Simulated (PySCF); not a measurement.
The same groups moved round the core (azulene hydroxy+boryl). Isolated molecules, 0 K electronic values unless said otherwise. One relaxed conformer stands for each flexible species; it need not be the lowest. Strings in code marks are SMILES.

The vertical ionisation energy (Delta-SCF) from two functionals at the same geometries (PBE0-D3(BJ)/def2-SVP), both in PySCF: PBE-D3(BJ)/def2-TZVP and ωB97X-D3(BJ)/def2-TZVP. Delta-SCF ions had no search for a lower state. 

```json
[
 {"species": "`Bc1c(O)cc2cccccc1-2`", "PBE-D3(BJ)/def2-TZVP (eV)": "7.76", "ωB97X-D3(BJ)/def2-TZVP (eV)": "7.76"},
 {"species": "`Bc1cc2ccc(O)ccc-2c1`", "PBE-D3(BJ)/def2-TZVP (eV)": "7.43", "ωB97X-D3(BJ)/def2-TZVP (eV)": "7.38"},
 {"species": "`Bc1ccc2cc(O)cc-2cc1`", "PBE-D3(BJ)/def2-TZVP (eV)": "7.56", "ωB97X-D3(BJ)/def2-TZVP (eV)": "7.56"},
 {"species": "`c1c2-c(cc(cc1)O)ccc2B`", "PBE-D3(BJ)/def2-TZVP (eV)": "7.44", "ωB97X-D3(BJ)/def2-TZVP (eV)": "7.40"},
 {"species": "`c1c(O)ccc2-c(c1)ccc2B`", "PBE-D3(BJ)/def2-TZVP (eV)": "7.65", "ωB97X-D3(BJ)/def2-TZVP (eV)": "7.60"},
 {"species": "`Bc1ccc2cccc(O)cc1-2`", "PBE-D3(BJ)/def2-TZVP (eV)": "7.44", "ωB97X-D3(BJ)/def2-TZVP (eV)": "7.40"}
]
```

Over these rows, drawn at random from the members with no instability flagged (it was tested for open shells, ions and some series alone), PBE minus ωB97X-D3(BJ): mean +0.03 eV, from 0.00 eV to +0.06 eV.
